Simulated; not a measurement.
Fe15+, 11 electrons, occupied as [Ne] 3s1. All-electron calculation, Dirac Kohn-Sham, PW91, spin-unpolarised, spherical densities, point nucleus. Program: a radial shooting solver on a logarithmic mesh with Libxc functionals.

Normalised radial functions P(r) = r R(r) (large component), r in bohr:

r          1s1/2    2s1/2   2p1/2
0.005886  1.3601   0.4205  0.0215
0.007364  1.6308   0.5031  0.0319
0.009213  1.9367   0.5956  0.0474
0.01153   2.2726   0.6954  0.0702
0.01442   2.6270   0.7976  0.1037
0.0179    2.9681   0.8903  0.1501
0.02239   3.2927   0.9677  0.2185
0.02801   3.5490   1.0075  0.3144
0.03505   3.6901   0.9857  0.4454
0.04384   3.6689   0.8743  0.6186
0.05485   3.4502   0.6464  0.8380
0.06808   3.0458   0.3000  1.0905
0.08517   2.4607  -0.1859  1.3801
0.1066    1.7883  -0.7613  1.6670
0.1333    1.1397  -1.3430  1.9019
0.1668    0.6171  -1.8113  2.0235
0.2086    0.2729  -2.0431  1.9770
0.261     0.0939  -1.9650  1.7412
0.324     0.0250  -1.6191  1.3667
0.4053    0.0043  -1.1052  0.9131
0.5071    0.0005  -0.6080  0.5041
0.6344    0.0000  -0.2579  0.2195
0.7936    0.0000  -0.0795  0.0710
0.9929    0.0000  -0.0165  0.0158
1.232     0.0000  -0.0023  0.0024
1.542     0.0000  -0.0002  0.0002
1.929     0.0000  0.0000  0.0000

1s1/2: eigenvalue -7498.0 eV, 0 radial nodes, <r> = 0.0584 bohr, 90 % of the charge inside 0.104 bohr. 2s1/2: eigenvalue -1291.1 eV, 1 radial node at r = 0.0787 bohr, <r> = 0.263 bohr, 90 % of the charge inside 0.406 bohr. 2p1/2: eigenvalue -1183.1 eV, 0 radial nodes, <r> = 0.229 bohr, 90 % of the charge inside 0.375 bohr.

Cost: the calculation behind this took 0.08 s of wall time on one thread (processor not recorded).
